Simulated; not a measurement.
Results of a calculation; reference values are marked as such.
Neutral roentgenium, configuration [Rn] 5f14 6d9.5 7s1.5 (fractional occupations, a model configuration). Code: a radial shooting solver on a logarithmic mesh with Libxc functionals. Model: scalar-relativistic Kohn-Sham, PBE, spin-unpolarised, spherical densities, finite nucleus; Fermi nuclear charge, rms radius 6.05 fm (estimated from 0.836 A^(1/3) + 0.57 fm).

Unscreened Slater integrals over Kohn-Sham orbitals (hartree).

integral      value
F0(6d,6d)   0.49435
F2(6d,6d)   0.25670
F4(6d,6d)   0.16980
F0(6d,7s)   0.40049
G2(6d,7s)   0.14337
F0(6d,6p)   0.58212
F2(6d,6p)   0.27629
G1(6d,6p)   0.30447
G3(6d,6p)   0.19103
F0(6d,5f)   0.63094
F2(6d,5f)   0.17883
F4(6d,5f)  0.087392
G1(6d,5f)  0.059233
G3(6d,5f)  0.053179
G5(6d,5f)  0.042901
F0(7s,7s)   0.35388
F0(7s,6p)   0.43615
G1(7s,6p)  0.046582
F0(7s,5f)   0.45601
G3(7s,5f)  0.017452
F0(6p,6p)   0.75134
F2(6p,6p)   0.41140
F0(6p,5f)   0.88204
F2(6p,5f)   0.35640
G2(6p,5f)   0.17171
G4(6p,5f)   0.13693
F0(5f,5f)    1.2365
F2(5f,5f)   0.63047
F4(5f,5f)   0.42056
F6(5f,5f)   0.31265

Derived for the open shells (J is the average intra-shell exchange parameter used in DFT+U). 6d: Racah B = F2/49 - 5 F4/441 = 0.003314 hartree, C = 35 F4/441 = 0.01348 hartree, C/B = 4.07, F4/F2 = 0.661, J = (F2 + F4)/14 = 0.03046 hartree.

The run behind this took 0.21 s of wall time on one thread (processor not recorded).
